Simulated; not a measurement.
Harmonic frequencies (cm⁻¹) at PBE0-D4/def2-TZVP from the program: 29, 83, 146, 163, 176, 204, 242, 360, 386, 472, 565, 645, 681, 700, 742, 784, 836, 876, 891, 911, 1268, 1443, 1449, 1872, 2185, 3041, 3127, 3130, 3933, 3949.

Each molecule was computed in one conformer, which needn't be the lowest.

Question: Which molecule is it?
A. `C[O][Al]([OH])[SiH3]`
B. `[CH3][AlH][O][SiH2]O`
C. `C[SiH](O)[AlH][OH]`
D. `CC1C[SiH2]1`

Answer: C.

Wall-clock times of runs on species here: PBE0-D4/def2-TZVP vibrational analysis (4 runs), 94 s to 3.8 min each. They ran on 2 to 4 threads of Arm Neoverse V1 or Arm Neoverse V2 (where recorded). Some shared hosts; development build.
